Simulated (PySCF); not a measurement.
[Mo(NCH)6]3+: Mo(III) (d3), charge +3. The structure is a model geometry with rigid ligands and bond lengths from ionic radii and axial bond length changed to 0.90 of its base value, not a minimum; coordination octahedral, point group D4h, metal–donor distances 1.90–2.11 Å.

The d shell alone is too small an active space for [Mo(NCH)6]3+ (an active orbital has only 0.55 squared overlap with the free ion's shell): its levels, fitted parameters, g values and moments show what this model gives and aren't sound predictions.

```
19

Mo    0.0000    0.0000    0.0000
N     0.0000    0.0000    1.8990
C     0.0000    0.0000    3.0490
H     0.0000    0.0000    4.1290
N     0.0000    0.0000   -1.8990
C     0.0000    0.0000   -3.0490
H     0.0000    0.0000   -4.1290
N     2.1100    0.0000    0.0000
C     3.2600    0.0000    0.0000
H     4.3400    0.0000    0.0000
N    -2.1100    0.0000    0.0000
C    -3.2600    0.0000    0.0000
H    -4.3400    0.0000    0.0000
N     0.0000    2.1100    0.0000
C     0.0000    3.2600    0.0000
H     0.0000    4.3400    0.0000
N     0.0000   -2.1100    0.0000
C     0.0000   -3.2600    0.0000
H     0.0000   -4.3400    0.0000
```

Method (PySCF 2.14, density fitting): CASSCF(3,5) with orbitals averaged over all microstates of the shell, strongly contracted NEVPT2 on the averaged canonical orbitals; basis x2c-TZVPall on the metal, x2c-SVPall elsewhere; spin-free X2C; gas phase; spin-orbit coupling by state interaction with the mean-field operator over all roots.

Which term lies lowest, and with what spin?

4B1g (from 4A2g) (S = 3/2, orbital degeneracy 1), with 3.0 electrons in the lower (t2g-type) set and 0.0 in the upper (eg-type) set, by NEVPT2.

Where do the spin-allowed transitions within the shell lie?

By NEVPT2: 4B2g (from 4T2g) at 36872 cm⁻¹ (271 nm); 4Eg at 40787 cm⁻¹ (245 nm); 4Eg at 51674 cm⁻¹; 4A2g (from 4T1g) at 55255 cm⁻¹; 4Eg (from 4T1g) at 87797 cm⁻¹; 4A2g (from 4T1g) at 88282 cm⁻¹. All are electric-dipole forbidden at this geometry.

Which is the lowest state of another spin?

2A1g (from 2Eg) at 10406 cm⁻¹ by NEVPT2; CASSCF alone puts it at 12066 cm⁻¹ above the same ground state.

Give the fitted ligand-field and repulsion parameters.

At CASSCF level (the NEVPT2 levels don't fit a ligand-field model well): orbital energies 0, 0, 120, 33611, 46589 cm⁻¹; 10Dq = 40060 cm⁻¹ (difference of the means of the two sets); B = 609 cm⁻¹; C = 2527 cm⁻¹; B over its free-ion value at the same level 0.746; the fit misses the states by 568 cm⁻¹ rms, so splittings below that are unsure; ζ = 674 cm⁻¹ (free ion 788).

What magnetic behaviour follows?

The ground multiplet follows a spin Hamiltonian with S = 3/2, g = 1.964, 1.974, 1.974, D = -0.20 cm⁻¹, E/|D| = 0.00 (spin-orbit part alone); the lowest levels hold 100 % of the spin-free ground state. μeff is 3.82 μB at 300 K and 3.82 μB at 10 K; the spin-only value is 3.88 μB.

The geometry is a model, and the complex may not exist in this form. NEVPT2 on the d shell alone tends to put d–d bands too high for such charged or covalently bound ions.

The job took 40 s on one thread of Arm Neoverse V1 (shared host), with 261 basis functions and a peak of 0.79 GiB, launched as `OMP_NUM_THREADS=1 python lf_run.py task.json out`.
